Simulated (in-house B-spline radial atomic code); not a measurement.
Orbital energies and mean radii along the 26-electron series, configuration 1s2 2s2 2p6 3s2 3p6 3d3/2(4) 3d5/2(4). The effective charge is n√(-2ε), a non-relativistic measure. Computed with an all-electron radial atomic-structure program (B-spline basis): Dirac-Hartree-Fock, jj configuration that fills j = l - 1/2 first, finite nuclei.

For ions that NIST doesn't list, the configuration is carried over from the isoelectronic series.

```json
{"ion": "Hs82+", "Z": "108", "energy of 3d5/2 (Eh)": "-427.3", "mean radius of 3d5/2 (bohr)": "0.1105", "energy of 2p3/2 (Eh)": "-1160.97", "mean radius of 2p3/2 (bohr)": "0.046291", "energy of 3p3/2 (Eh)": "-464.79", "mean radius of 3p3/2 (bohr)": "0.12316", "energy of 2s1/2 (Eh)": "-1525.13", "mean radius of 2s1/2 (bohr)": "0.043032", "effective charge of 3d5/2": "87.7"}
{"ion": "Mt83+", "Z": "109", "energy of 3d5/2 (Eh)": "?", "mean radius of 3d5/2 (bohr)": "?", "energy of 2p3/2 (Eh)": "?", "mean radius of 2p3/2 (bohr)": "?", "energy of 3p3/2 (Eh)": "?", "mean radius of 3p3/2 (bohr)": "?", "energy of 2s1/2 (Eh)": "?", "mean radius of 2s1/2 (bohr)": "?", "effective charge of 3d5/2": "?"}
{"ion": "Ds84+", "Z": "110", "energy of 3d5/2 (Eh)": "?", "mean radius of 3d5/2 (bohr)": "?", "energy of 2p3/2 (Eh)": "?", "mean radius of 2p3/2 (bohr)": "?", "energy of 3p3/2 (Eh)": "?", "mean radius of 3p3/2 (bohr)": "?", "energy of 2s1/2 (Eh)": "?", "mean radius of 2s1/2 (bohr)": "?", "effective charge of 3d5/2": "?"}
{"ion": "Rg85+", "Z": "111", "energy of 3d5/2 (Eh)": "-457.3", "mean radius of 3d5/2 (bohr)": "0.10695", "energy of 2p3/2 (Eh)": "-1236.96", "mean radius of 2p3/2 (bohr)": "0.044829", "energy of 3p3/2 (Eh)": "-497.73", "mean radius of 3p3/2 (bohr)": "0.11899", "energy of 2s1/2 (Eh)": "-1656.05", "mean radius of 2s1/2 (bohr)": "0.040846", "effective charge of 3d5/2": "90.727"}
{"ion": "Cn86+", "Z": "112", "energy of 3d5/2 (Eh)": "-467.53", "mean radius of 3d5/2 (bohr)": "0.10582", "energy of 2p3/2 (Eh)": "-1262.86", "mean radius of 2p3/2 (bohr)": "0.044359", "energy of 3p3/2 (Eh)": "-508.99", "mean radius of 3p3/2 (bohr)": "0.11766", "energy of 2s1/2 (Eh)": "-1702.07", "mean radius of 2s1/2 (bohr)": "0.040133", "effective charge of 3d5/2": "91.736"}
{"ion": "Fl88+", "Z": "114", "energy of 3d5/2 (Eh)": "-488.33", "mean radius of 3d5/2 (bohr)": "0.10362", "energy of 2p3/2 (Eh)": "-1315.53", "mean radius of 2p3/2 (bohr)": "0.043444", "energy of 3p3/2 (Eh)": "-531.93", "mean radius of 3p3/2 (bohr)": "0.11506", "energy of 2s1/2 (Eh)": "-1797.95", "mean radius of 2s1/2 (bohr)": "0.03873", "effective charge of 3d5/2": "93.754"}
{"ion": "Mc89+", "Z": "115", "energy of 3d5/2 (Eh)": "?", "mean radius of 3d5/2 (bohr)": "?", "energy of 2p3/2 (Eh)": "?", "mean radius of 2p3/2 (bohr)": "?", "energy of 3p3/2 (Eh)": "?", "mean radius of 3p3/2 (bohr)": "?", "energy of 2s1/2 (Eh)": "?", "mean radius of 2s1/2 (bohr)": "?", "effective charge of 3d5/2": "?"}
{"ion": "Lv90+", "Z": "116", "energy of 3d5/2 (Eh)": "-509.58", "mean radius of 3d5/2 (bohr)": "0.10151", "energy of 2p3/2 (Eh)": "-1369.34", "mean radius of 2p3/2 (bohr)": "0.04256", "energy of 3p3/2 (Eh)": "-555.42", "mean radius of 3p3/2 (bohr)": "0.11256", "energy of 2s1/2 (Eh)": "-1899.34", "mean radius of 2s1/2 (bohr)": "0.037354", "effective charge of 3d5/2": "95.773"}
{"ion": "Ts91+", "Z": "117", "energy of 3d5/2 (Eh)": "-520.38", "mean radius of 3d5/2 (bohr)": "0.10049", "energy of 2p3/2 (Eh)": "-1396.68", "mean radius of 2p3/2 (bohr)": "0.042129", "energy of 3p3/2 (Eh)": "-567.38", "mean radius of 3p3/2 (bohr)": "0.11134", "energy of 2s1/2 (Eh)": "-1952.26", "mean radius of 2s1/2 (bohr)": "0.036677", "effective charge of 3d5/2": "96.782"}
{"ion": "Og92+", "Z": "118", "energy of 3d5/2 (Eh)": "-531.29", "mean radius of 3d5/2 (bohr)": "0.099482", "energy of 2p3/2 (Eh)": "-1424.31", "mean radius of 2p3/2 (bohr)": "0.041706", "energy of 3p3/2 (Eh)": "-579.48", "mean radius of 3p3/2 (bohr)": "0.11014", "energy of 2s1/2 (Eh)": "-2006.74", "mean radius of 2s1/2 (bohr)": "0.036005", "effective charge of 3d5/2": "97.792"}
```

(1) Fill in the row of Mt83+.

(2) Fill in the row of Ds84+.

(3) Fill in the row of Mc89+.

(4) How does the screening of 3d5/2 change?

Answers

(1) energy of 3d5/2 (Eh): -437.18; mean radius of 3d5/2 (bohr): 0.10929; energy of 2p3/2 (Eh): -1186.02; mean radius of 2p3/2 (bohr): 0.045795; energy of 3p3/2 (Eh): -475.63; mean radius of 3p3/2 (bohr): 0.12174; energy of 2s1/2 (Eh): -1567.6; mean radius of 2s1/2 (bohr): 0.042296; effective charge of 3d5/2: 88.709.

(2) energy of 3d5/2 (Eh): -447.18; mean radius of 3d5/2 (bohr): 0.10811; energy of 2p3/2 (Eh): -1211.35; mean radius of 2p3/2 (bohr): 0.045308; energy of 3p3/2 (Eh): -486.61; mean radius of 3p3/2 (bohr): 0.12036; energy of 2s1/2 (Eh): -1611.21; mean radius of 2s1/2 (bohr): 0.041568; effective charge of 3d5/2: 89.718.

(3) energy of 3d5/2 (Eh): -498.9; mean radius of 3d5/2 (bohr): 0.10256; energy of 2p3/2 (Eh): -1342.29; mean radius of 2p3/2 (bohr): 0.042998; energy of 3p3/2 (Eh): -543.6; mean radius of 3p3/2 (bohr): 0.1138; energy of 2s1/2 (Eh): -1847.96; mean radius of 2s1/2 (bohr): 0.038038; effective charge of 3d5/2: 94.763.

(4) Z less the effective charge goes from 20.30 at Z = 108 to 20.21 at Z = 118.

Run times: 10 timed runs behind this took 0.23 to 0.36 s of wall time each (median 0.35 s), on one thread (processor not recorded).
